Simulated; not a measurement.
Calculated with an electronic-structure code (gas phase, PBE0-D4/def2-TZVP geometries, no zero-point term in ΔE). CCSD(T)/CBS is the MP2 limit (def2-TZVPP, def2-QZVPP) plus CCSD(T) − MP2 in def2-TZVPP, frozen cores. This one scheme is used for every species. DFT in def2-TZVPP. B3LYP here is the variant with VWN-RPA as its local correlation; programs differ in this. For Ti outer-core shells are correlated without core-valence functions, which leaves a few kJ/mol of doubt a bond. Scalar relativity is left out up to krypton. Each species was taken in one conformer, which may not be the lowest.

Reaction (substitution at a C–Si bond): `C[SiH](C)[SiH2]Cl` + `[OH][Ti]([SH])([Cl])[Cl]` → `C[O][Ti]([SH])([Cl])[Cl]` + `C[SiH2][SiH2]Cl`

```json
{"level": "PBE-D4", "ΔE (kJ/mol)": "70.8"}
{"level": "ωB97M-V", "ΔE (kJ/mol)": "76.9"}
{"level": "B2PLYP", "ΔE (kJ/mol)": "64.3"}
{"level": "B3LYP", "ΔE (kJ/mol)": "62.6"}
{"level": "MP2/def2-TZVPP", "ΔE (kJ/mol)": "71.7"}
{"level": "CCSD(T)/def2-TZVPP", "ΔE (kJ/mol)": "67.7"}
{"level": "SCS-MP2/def2-QZVPP", "ΔE (kJ/mol)": "68.5"}
{"level": "HF/CBS(def2)", "ΔE (kJ/mol)": "58.3"}
```

What does CCSD(T)/CBS give? (Estimate.)

Computed: +72.8 kJ/mol. The listed levels differ from it by -2.0, 4.1, -8.5, -10.2, -1.1, -5.1, -4.3, -14.5 kJ/mol.

Largest T1 diagnostic among the species: 0.026, so the coupled-cluster value is less sure than usual.

In def2-TZVPP, CCSD(T) changes the Hartree–Fock value by +9.5 kJ/mol (the triples alone add −1.2 kJ/mol) and MP2 changes it by +13.5 kJ/mol. The D4 term adds +4.3 kJ/mol with B3LYP and +2.2 kJ/mol with PBE0; it sums over pairs of atoms, weighted by their polarisabilities, and B3LYP, whose exchange is more repulsive, gets the larger term.

CCSD(T)/CBS has its own doubt, a few kJ/mol and more with outer-core shells, so smaller differences from it don't rank the levels.

Wall-clock times of runs on species here (7 to 14 atoms): PBE-D4/def2-TZVPP single point (4 runs), 3.1 to 6.5 s each on 2 to 4 threads, plus one NVIDIA H100 GPU for 2 of the runs; PBE0-D4/def2-TZVP vibrational analysis (2 runs), 2.1 to 7.8 min each on 2 to 4 threads. They ran on AMD EPYC 7R13 or Arm Neoverse V2 (where recorded). Some hosts and some GPUs were shared, so the times are rough. The program was a development build.
